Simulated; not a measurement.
Values are calculated unless marked as measured or tabulated.
Species: Zr XXXVII. Configuration: [He] 2s2.

Code: a radial shooting solver on a logarithmic mesh with Libxc functionals. Model: Dirac Kohn-Sham, PBE, spin-unpolarised, spherical densities, finite nucleus; Fermi nuclear charge, rms radius 4.2694 fm.

Energy parts (eV):
| part | energy |
|---|---|
| total | -53943.518 |
| kinetic | 56477.673 |
| electron-nucleus | -112148.105 |
| Hartree | 2630.875 |
| exchange-correlation | -903.961 |

Orbitals (lengths in bohr, moments of r in powers of bohr; <r^-3> diverges for s and p1/2):
| orbital | occ. | eigenvalue (eV) | <r^-3> | <r^2> |
|---|---|---|---|---|
| 1s1/2 | 2 | -20850.66 | - | 0.001830 |
| 2s1/2 | 2 | -4929.884 | - | 0.02679 |

The highest occupied level is 2s1/2 at -4929.9 eV. The electron density at the nucleus is 7.484e+04 e/bohr^3.

Time and hardware: the run behind this took 0.02 s of wall time on one thread (processor not recorded).
